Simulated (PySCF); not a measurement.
Isomers of C5H8F3PS, from PBE0-D3(BJ)/def2-SVP geometry optimisation, gas phase (PySCF). One conformer each, no zero-point energy, no frequencies.

Question: Which isomer lies lowest at this level?
A. `[CH3:1][CH2:2][CH2:3][P@H:4](=[S:5])[C:6]([F:7])=[C:8]([F:9])[F:10]` with C1–C2–C3–P4 -64°, C2–C3–P4–S5 -44°, C3–P4–C6–F7 49°: A = 1515, B = 521.4, C = 496.3 MHz, dipole 3.76 D
B. `[CH3:1][S:2][CH2:3][P:4]([CH3:5])[C:6]([F:7])=[C:8]([F:9])[F:10]` with C1–S2–C3–P4 -177°, S2–C3–P4–C5 54°, C3–P4–C6–F7 129°: A = 1136, B = 738.1, C = 564.1 MHz, dipole 2.69 D
C. `[CH3:1]/[CH:2]=[CH:3]/[P@@:4]([CH3:5])(=[S:6])[C:7]([F:8])([F:9])[F:10]` with C2–C3–P4–C5 -131°: A = 1197, B = 730.8, C = 615.2 MHz, dipole 4.31 D

Answer: C. That is `C/C=C/[P@@](C)(=S)C(F)(F)F`, 28.5 kcal/mol below the next.

```json
{"SMILES": "C/C=C/[P@@](C)(=S)C(F)(F)F", "mapped SMILES": "[CH3:1]/[CH:2]=[CH:3]/[P@@:4]([CH3:5])(=[S:6])[C:7]([F:8])([F:9])[F:10]", "E (Eh)": "-1233.06948", "relative (kcal/mol)": "0.0", "relative (kJ/mol)": "0.0", "dipole (D)": "4.31"}
{"SMILES": "CCC[P@H](=S)C(F)=C(F)F", "mapped SMILES": "[CH3:1][CH2:2][CH2:3][P@H:4](=[S:5])[C:6]([F:7])=[C:8]([F:9])[F:10]", "E (Eh)": "-1233.02407", "relative (kcal/mol)": "28.5", "relative (kJ/mol)": "119.2", "dipole (D)": "3.76"}
{"SMILES": "CSCP(C)C(F)=C(F)F", "mapped SMILES": "[CH3:1][S:2][CH2:3][P:4]([CH3:5])[C:6]([F:7])=[C:8]([F:9])[F:10]", "E (Eh)": "-1233.00050", "relative (kcal/mol)": "43.3", "relative (kJ/mol)": "181.1", "dipole (D)": "2.69"}
```

Time and hardware: 3 timed runs behind this (PBE0-D3(BJ)/def2-SVP geometry optimisation; inputs of 18 atoms) needed 4.1 to 7.2 min of wall time each, on one thread of Arm Neoverse N1 or Arm Neoverse V2. The hosts were shared, so the times are rough.
